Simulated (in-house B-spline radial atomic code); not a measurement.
# Binding energies in neutral nitrogen

NIST's tabulated ground configuration is [He] 2s2 2p3; each binding energy is the energy of the ion with one electron taken from that subshell, relaxed, less that of the parent. All numbers are computed (Dirac-Kohn-Sham PBE0, spherical fractional occupations; Fermi nucleus of rms radius 2.5582 fm) with a radial B-spline atomic code at the basis-set limit, not measured. Energies include first-order Breit, QED and recoil terms.

Caution: exact exchange at fractional occupations of open shells leaves self-interaction of up to several eV.

```
subshell  X-ray name  binding energy (eV)  -ε (eV)  relaxation (eV)
      1s           K                426.4    396.3            -30.2
      2s          L1                27.04    21.23            -5.82
      2p        L2,3                 13.5     7.33            -6.17
```

Relaxation = -ε minus the binding energy without Breit, QED and recoil terms. With a density functional, K lines can miss by some tenths of a per cent, more in light atoms. For a density functional the relaxation so defined is negative, because -ε of a Kohn-Sham level is smaller than the binding energy.

(1) What does it cost to remove both a 2s and a 2p electron?

(2) What does it cost to remove both a 1s and a 2p electron?

(3) What does it cost to remove both a 1s and a 2s electron?

## Answers

(1) 55.485 eV, which is 14.95 eV more than the two single binding energies together.

(2) 460.42 eV, which is 20.51 eV more than the two single binding energies together.

(3) 473.34 eV, which is 19.89 eV more than the two single binding energies together.

Time and hardware: 9 timed runs behind this took 0.47 to 1.1 s of wall time each (median 0.52 s), on one thread (processor not recorded).
